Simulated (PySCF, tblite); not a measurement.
Isomers of C6H12OS2, one GFN2-xTB conformer each. Single-point energies are computed at PBE0/pcSseg-1 (PySCF, gas phase, no added dispersion term), electronic only.

Question: Rank them by PBE0/pcSseg-1 energy, lowest first (kcal/mol).
A. `[CH3:1][O:2][CH2:3][C@@H:4]1[CH2:5][CH2:6][S:7][S:8][CH2:9]1` with C1–O2–C3–C4 -178°, O2–C3–C4–C5 -59°, C3–C4–C5–C6 -66°, C4–C5–C6–S7 -65°, C5–C6–S7–S8 65°, C6–S7–S8–C9 -61°
B. `[CH2:1]=[CH:2][S:3][C@@H:4]([CH3:5])[CH2:6][S@:7]([CH3:8])=[O:9]` with C1–C2–S3–C4 -178°, C2–S3–C4–C5 142°, S3–C4–C6–S7 63°, C4–C6–S7–C8 170°

Answer: A (0.0), B (45.9).

As drawn, the higher has an S=O bond and a C=C bond outside aromatic rings, which the lower lacks. GFN2-xTB itself gives, in the same order: 0.0, 47.5. Both levels put the same isomer lowest.

Q: Which frontier levels, dipoles and rotational constants go with these structures?

A: 
```tsv
SMILES	HOMO (eV, PBE0/pcSseg-1)	LUMO (eV)	dipole (D)	A, B, C (MHz)
COC[C@@H]1CCSSC1	-6.30	-0.26	2.48	2116, 717.0, 645.2
C=CS[C@@H](C)C[S@](C)=O	-6.15	0.17	3.34	1454, 891.6, 637.8
```

Q: What happens when harmonic zero-point energies from GFN2-xTB frequencies are added?

A: 
```tsv
SMILES	ZPE (kcal/mol)	electronic (kcal/mol)	with ZPE (kcal/mol)
COC[C@@H]1CCSSC1	108.2	0.0	0.0
C=CS[C@@H](C)C[S@](C)=O	104.2	45.9	41.9
```

The zero-point energies span 4.0 kcal/mol. The order is unchanged.

Wall-clock times with 21 atoms in the input: PBE0/pcSseg-1 NMR shielding in PySCF (2 runs), 42 s to 1.9 min each. They ran on one thread of AMD EPYC or Arm Neoverse V2. The times give a sense of scale. The hosts were shared with other jobs.
